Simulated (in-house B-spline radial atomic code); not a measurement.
## Removing one electron from Sg⁶⁺

Closed shell [Rn] 5f14. Computed with an all-electron radial atomic-structure program (B-spline basis): Koopmans values of Dirac-Hartree-Fock plus a diagonal self-energy, in second order or with its direct term screened (direct RPA, with the hole-particle interaction, or full time-dependent Hartree-Fock), linearised in energy; no-pair Dirac-Coulomb Hamiltonian, finite nucleus. Shifts add to the Koopmans value (the ΔSCF shift is orbital relaxation alone); the final value takes TDHF screening with Breit and QED.

Command:
```bash
python run_mb.py task.json out
```
Settings (nuclear radius in fm, box in bohr, cutoff in hartree):
```
basis_form          2
Z                   106
core_configuration  [Rn] 5f14
rms_radius          5.96664
mass_number         269
speed_of_light      137.036
box_radius          9.762
lmax                7
intervals           61
virtual_cutoff      44944.0
```

Time taken, with all properties: 4.7 min on 1 thread of Intel(R) Xeon(R) Platinum 8259CL CPU @ 2.50GHz, with other jobs on the host.

Energies in eV:

| subshell | Koopmans | ΔSCF shift | second order | direct RPA | hole-particle | TDHF | Breit + QED | final |
| --- | --- | --- | --- | --- | --- | --- | --- | --- |
| 5f7/2 | 108.33 | -3.239 | ? | ? | ? | ? | ? | ? |
| 6p3/2 | 109.10 | -0.695 | 1.108 | 0.764 | 0.728 | 0.804 | -0.135 | 109.77 |
| 5f5/2 | 112.25 | -3.453 | -2.858 | -0.822 | -1.236 | -1.231 | 0.169 | 111.18 |

**Question.** What does the self-energy do to 5f7/2?

**Answer.** It shifts the removal energy by -2.591 eV in second order, -0.702 with direct RPA, -1.095 with the hole-particle term and -1.087 with TDHF screening (quasi-particle weight 0.965); Breit and QED add 0.243 eV. The final value is 107.49 eV, against 109 ± 2 eV (NIST, tabulated theory).
